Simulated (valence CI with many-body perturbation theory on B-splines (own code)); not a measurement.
## Rf64+: magnetic and hyperfine properties of the levels

Calculated by configuration interaction combined with many-body perturbation theory (CI+MBPT): four valence electrons over a frozen Dirac-Fock core [Kr], a basis of 7 s, 7 p, 8 d, 6 f, 4 g, 1 h functions for each j, with the one-electron correlation potential Σ1, the two-electron term Σ2, the three-electron term Σ3, Breit, model QED; selected CI, second order for the rest, scaled by the run's own slope (own B-spline code, finite nucleus).

No measured spectrum was set against this ion. As an estimate, large intervals hold to a few tenths of a per cent, small ones and those within an open d or f shell to about a per cent. Excitations out of the core, of the other parity, are not computed and may begin above about 224 eV (a cautious bound); beyond it only levels of the ground parity were kept, without lifetimes.

A/g_I is the dipole constant over the nuclear g factor μ/I (μ in nuclear magnetons, uniformly magnetised nucleus), B/Q the quadrupole constant per barn. Both hold the static response of the core; the bare values leave it out. Large factors of s and p1/2 electrons are usually good to 5 to 10 %; those of open d and f shells near neutrality can be off by tens of per cent, and small factors of p3/2, d and f electrons come from cancelling terms and can be off by a factor of two or in sign, in half-filled shells by more. B is blank for J = 1/2, where it vanishes, and for nearly pure S terms. Energies count from the lowest level. Levels with J = 0 are left out.

Levels are named by their leading jj configuration (3d3/2^4 stands for four electrons in 3d with j = 3/2), which in mixed levels can hold well under half, so a name can repeat and another be missing. Letters in brackets count levels of one name in rising energy.

```
                    Level  E (× 10³ cm⁻¹)      g  A/g_I (MHz)  A/g_I bare  B/Q (MHz/b)  B/Q bare
      (4d3/2^3 4d5/2) J=1          832.91  1.491       -16300      -12200        17600     16800
      (4d3/2^3 4d5/2) J=4          897.06  1.046        66300       66800        -2250     -3360
      (4d3/2^3 4d5/2) J=2          916.88  1.164        44500       46000        83900     81200
      (4d3/2^3 4d5/2) J=3          931.06  1.085        59900       60700        65800     63300
(4d3/2^2 4d5/2^2) J=2 [a]          1706.9  1.353         5410        8320        35000     33800
(4d3/2^2 4d5/2^2) J=4 [a]          1729.3  1.127        51600       52900       -34600    -34100
(4d3/2^2 4d5/2^2) J=3 [a]          1737.2  1.195        37800       39500        12600     12100
    (4d3/2^2 4d5/2^2) J=5          1756.7  1.081        58600       59400        55300     53000
    (4d3/2^2 4d5/2^2) J=6          1774.8  1.060        63300       64000        71900     68900
    (4d3/2^2 4d5/2^2) J=1          1784.6  1.015        74300       74700        14600     13900
(4d3/2^2 4d5/2^2) J=3 [b]          1794.6  1.032        70100       70600         9590      9220
(4d3/2^2 4d5/2^2) J=4 [b]          1804.0  1.031        67900       68300        -8800     -8040
(4d3/2^2 4d5/2^2) J=2 [b]          1811.6  1.060        63000       63700        39900     38500
(4d3/2^2 4d5/2^2) J=2 [c]          1875.1  0.950        85500       85300       -12700    -12500
(4d3/2^2 4d5/2^2) J=4 [c]          1900.5  1.164        44500       46000       106000    102000
(4d3/2^2 4d5/2^2) J=2 [d]          1970.0  1.072        62700       63500       -54300    -52200
  (4d3/2 4d5/2^3) J=4 [a]          2607.2  1.183        39600       41200       -73000    -70900
  (4d3/2 4d5/2^3) J=3 [a]          2611.3  1.241        26000       28000        10800     10800
  (4d3/2 4d5/2^3) J=1 [a]          2637.2  1.088        51200       51800        24400     23100
      (4d3/2 4d5/2^3) J=5          2649.1  1.131        49900       51100       -45600    -44300
      (4d3/2 4d5/2^3) J=6          2653.0  1.085        57600       58400        91700     89100
  (4d3/2 4d5/2^3) J=2 [a]          2687.5  1.045        67400       67900        50600     48300
  (4d3/2 4d5/2^3) J=3 [b]          2697.6  1.081        58800       59600        13300     13500
  (4d3/2 4d5/2^3) J=1 [b]          2770.7  1.367         9620       12800       -48800    -46800
  (4d3/2 4d5/2^3) J=3 [c]          2773.3  1.053        64000       64500        89300     85700
  (4d3/2 4d5/2^3) J=4 [b]          2775.4  1.050        64400       65000        87500     84900
  (4d3/2 4d5/2^3) J=2 [b]          2789.1  1.115        53100       54200      -119000   -114000
            (4d5/2^4) J=4          3539.0  1.175        39600       41100       -73300    -70300
            (4d5/2^4) J=2          3583.9  1.158        40400       41700        54400     52200
```

The run behind this needed 44 s of wall time on one thread of Intel Xeon at 2.3 GHz. The host was shared, so the time is rough.
